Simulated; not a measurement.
Program: an electronic-structure code.

Input:

```yaml
crystal:
  periodic: [false, false, false]
  atoms:
    - { symbol: Si, position_ang: [-0.421507, -0.638225, 1.171676] }
    - { symbol: "N", position_ang: [0.651337, -1.93502, 0.818823] }
    - { symbol: O, position_ang: [-0.466401, 0.582796, 0.028449] }
    - { symbol: Si, position_ang: [-1.039957, 1.048069, -1.456399] }
    - { symbol: H, position_ang: [0.027766, 0.008565, 2.428875] }
    - { symbol: H, position_ang: [-1.790778, -1.215717, 1.273314] }
    - { symbol: H, position_ang: [2.684838, 1.598949, 0.252763] }
    - { symbol: H, position_ang: [1.942034, 1.439625, 0.20063] }
    - { symbol: H, position_ang: [0.402104, -2.660199, 0.153702] }
    - { symbol: H, position_ang: [1.657927, -1.809854, 0.864261] }
    - { symbol: H, position_ang: [-1.176791, 2.530109, -1.483138] }
    - { symbol: H, position_ang: [-0.097107, 0.623962, -2.533125] }
    - { symbol: H, position_ang: [-2.373367, 0.426741, -1.71973] }
basis:
  gaussian: { orbitals: def2-SVP }
hamiltonian:
  xc: b3lyp
  dispersion: d4
neb:
  order_check: false
  images: 1
  f_tol: 0.05
  max_iterations: 8
  climbing: true
  final_atoms:
    - { symbol: Si, position_ang: [-0.20400587, 0.51670622, 1.4223086] }
    - { symbol: "N", position_ang: [1.76868843, -1.91362802, -0.05827654] }
    - { symbol: O, position_ang: [-0.24729992, 0.57387571, -0.24192598] }
    - { symbol: Si, position_ang: [-1.16344065, 0.9912289, -1.56835359] }
    - { symbol: H, position_ang: [-1.06172869, 1.60680973, 1.97410208] }
    - { symbol: H, position_ang: [-0.71954555, -0.79199916, 1.91268928] }
    - { symbol: H, position_ang: [2.38761886, -1.47834331, 0.62724037] }
    - { symbol: H, position_ang: [1.19575014, 0.71638893, 1.88055508] }
    - { symbol: H, position_ang: [1.06104703, -2.41960976, 0.47641973] }
    - { symbol: H, position_ang: [1.27927645, -1.14850629, -0.52375347] }
    - { symbol: H, position_ang: [-1.91343732, 2.25424023, -1.29571481] }
    - { symbol: H, position_ang: [-0.24568571, 1.18851381, -2.72406839] }
    - { symbol: H, position_ang: [-2.1371392, -0.09587599, -1.88112136] }
  initial_path: idpp
  relax_end_points: true
```

Run as:

```bash
$ dft run input.yaml --threads 2 --pin off --max-ram 3072MiB --backend cpu --events-out ev --progress --plain --runs-dir out
```

Problem. Does this input run?

Solution. The program refused the input.

```
Error: invalid value for `basis.gaussian`: such a run doesn't read neb.relax_end_points; remove what it names
```

Cost: the B3LYP-D4/def2-SVP path search behind this (13 atoms in its input) lasted 0.03 s of wall time on 2 threads of Arm Neoverse V1. The host was shared with other jobs. The program was a development build.
